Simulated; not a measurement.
The numbers below are computed, except where a source is named.
Species: Ce. Configuration: [Kr] 4d10 4f1.5 5s2 5p5.5 5d1 6s2 (fractional occupations, a model configuration).

Level of theory: Dirac Kohn-Sham, LDA (Slater exchange, Perdew-Zunger correlation), spin-unpolarised, spherical densities, finite nucleus; open shells fill j = l - 1/2 first; Fermi nuclear charge, rms radius 4.8771 fm (a radial shooting solver on a logarithmic mesh with Libxc functionals).

Energy parts (eV):
total: -241035.28
kinetic: 258506.75
electron-nucleus: -587371.92
Hartree: 93367.70
exchange-correlation: -5537.81

Orbitals (lengths in bohr, moments of r in powers of bohr; r(90%) holds 90 % of the orbital's charge):
orbital  occ.  eigenvalue (eV)      <r^2>  r(90%)      <r^4>  small-component weight
1s1/2       2        -40188.14  0.0008221  0.0443  1.781e-06                4.60e-02
2s1/2       2        -6431.320    0.01302   0.163  0.0002930                9.99e-03
2p1/2       2        -6075.187   0.009541   0.145  0.0001841                1.00e-02
2p3/2       4        -5629.134    0.01080   0.153  0.0002295                9.44e-03
3s1/2       2        -1382.034    0.08886   0.410    0.01197                3.06e-03
3p1/2       2        -1230.796    0.08367   0.403    0.01113                3.00e-03
3p3/2       4        -1143.174    0.09123   0.420    0.01315                2.84e-03
3d3/2       4        -877.6016    0.07464   0.394    0.01006                2.72e-03
3d5/2       6        -858.7594    0.07679   0.399    0.01060                2.67e-03
4s1/2       2        -277.2868     0.4602   0.918     0.3087                9.46e-04
4p1/2       2        -221.1546     0.4917   0.957     0.3626                8.80e-04
4p3/2       4        -202.2701     0.5339   0.997     0.4275                8.24e-04
4d3/2       4        -109.9825     0.6388    1.12     0.6667                6.78e-04
4d5/2       6        -106.6884     0.6559    1.13     0.7030                6.63e-04
5s1/2       2         -39.9751      2.617    2.19      10.12                2.09e-04
5p1/2       2         -24.7239      3.346    2.51      17.29                1.66e-04
5p3/2     3.5         -21.9897      3.691    2.64      21.14                1.52e-04
4f5/2     1.5          -4.1873      1.796    2.01      10.63                3.27e-04
4f7/2       0          -3.8732      1.854    2.04      11.54                3.21e-04
6s1/2       2          -3.8673      21.15    6.34      692.9                2.66e-05
5d3/2       1          -3.1979      10.55    4.73      223.0                5.90e-05
5d5/2       0          -3.0038      11.08    4.85      246.9                5.63e-05
6p1/2       0          -1.5460      36.47    8.42       2166                1.50e-05
6p3/2       0          -1.3519      40.32    8.84       2650                1.36e-05
7s1/2       0          -0.0858      268.2    23.8     158800                2.94e-06

The highest occupied level is 5d3/2 at -3.198 eV. The configuration is held as typed, so some empty levels lie below it. The density falls to 0.001 e/bohr^3 at r = 5.43 bohr.

Run on one thread of a shared host, so times are rough (Intel(R) Xeon(R) Platinum 8488C): 0.2 s of CPU time, 0.2 s wall, 14 iterations on 2440 mesh points.
